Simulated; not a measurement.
A set of 12 reactions (isomerisation), with CCSD(T)/CBS values in kJ/mol:

```tsv
reaction	ΔE
`C/N=C(\C)[SiH3]` → `CC(=N)C[SiH3]`	-59.8
`F[Si@@H](Cl)[Si@@H](F)Cl` → `F[SiH](F)[SiH](Cl)Cl`	-4.7
`OCc1ccccc1` → `Cc1cccc(O)c1`	-26.0
`C[SiH]1C=N1` → `[SiH3]C1C=N1`	125.7
`CN/C=C/C=O` → `CN(C)C#CO`	207.7
`OCc1ccccc1` → `Cc1ccc(O)cc1`	-23.4
`C=CN[SiH3]` → `CN(C)[SiH]`	63.5
`CNC1C[SiH2]1` → `C=CN(C)[SiH3]`	-118.6
`CN/C=C/C=O` → `CCN=C=CO`	111.4
`[SiH3]C([SiH3])S` → `C[SiH2][SiH2]S`	-112.2
`F[Si@@H](Cl)[Si@@H](F)Cl` → `F[Si](F)(Cl)[SiH2]Cl`	-17.7
`CC=C1CCCC1` → `C1C[C@H]2CC[C@@H]1C2`	-45.2
```

Isolated molecules relaxed with PBE0-D4/def2-TZVP; ΔE leaves out vibrations. CCSD(T)/CBS adds triple-zeta CCSD(T) − MP2 to the extrapolated MP2 energy (def2 sets, frozen cores). This one scheme is used for every species. Double bonds are as drawn, so ΔE can hold a change between cis and trans. DFT in def2-TZVPP. B3LYP here is the variant with VWN-RPA as its local correlation; programs differ in this. One conformer a species, not always the lowest.

Q: Give the mean, mean absolute and largest difference (level minus CCSD(T)/CBS, kJ/mol) for: PBE-D4, PBE0-D4, B3LYP-D4, ωB97X-V, ωB97M-V, B2PLYP, B3LYP, HF/def2-TZVPP, MP2/def2-TZVPP, CCSD/def2-TZVPP, MP2/def2-QZVPP, SCS-MP2/def2-QZVPP, MP2/CBS(def2), CCSD/CBS(def2). (Best estimate.)

A: Computed: 
```tsv
level	mean	mean absolute	largest
PBE-D4	1.2	8.4	18.0
PBE0-D4	0.3	6.2	15.0
B3LYP-D4	2.5	6.7	22.9
ωB97X-V	0.4	3.9	8.2
ωB97M-V	0.4	2.7	5.4
B2PLYP	2.3	5.0	16.3
B3LYP	3.6	8.3	32.0
HF/def2-TZVPP	3.7	10.9	-31.8
MP2/def2-TZVPP	-0.9	3.3	-12.8
CCSD/def2-TZVPP	-1.2	1.7	-4.3
MP2/def2-QZVPP	-0.3	3.4	-11.9
SCS-MP2/def2-QZVPP	0.2	3.2	7.1
MP2/CBS(def2)	0.0	3.7	-11.5
CCSD/CBS(def2)	-0.2	1.1	-3.7
```

The largest T1 diagnostic in the set is 0.015, for `CN/C=C/C=O` (customary mark 0.02).

CCSD(T)/CBS is a level of theory with its own doubt, and the functionals carry their triple-zeta basis error, so these figures describe this set and don't rank the functionals.

Wall-clock times of runs on species here (8 to 19 atoms): PBE-D4/def2-TZVPP single point (21 runs), 1.8 to 13 s each on 2 to 4 threads, plus one NVIDIA H100 GPU for 5 of the runs; PBE0-D4/def2-TZVP vibrational analysis (14 runs), 84 s to 9 min each on 2 to 4 threads, plus one NVIDIA H100 GPU for 4 of the runs. They ran on various AMD EPYC, Arm Neoverse and Intel Xeon processors (where recorded). Some hosts and some GPUs were shared, so the times are rough. The program was a development build.
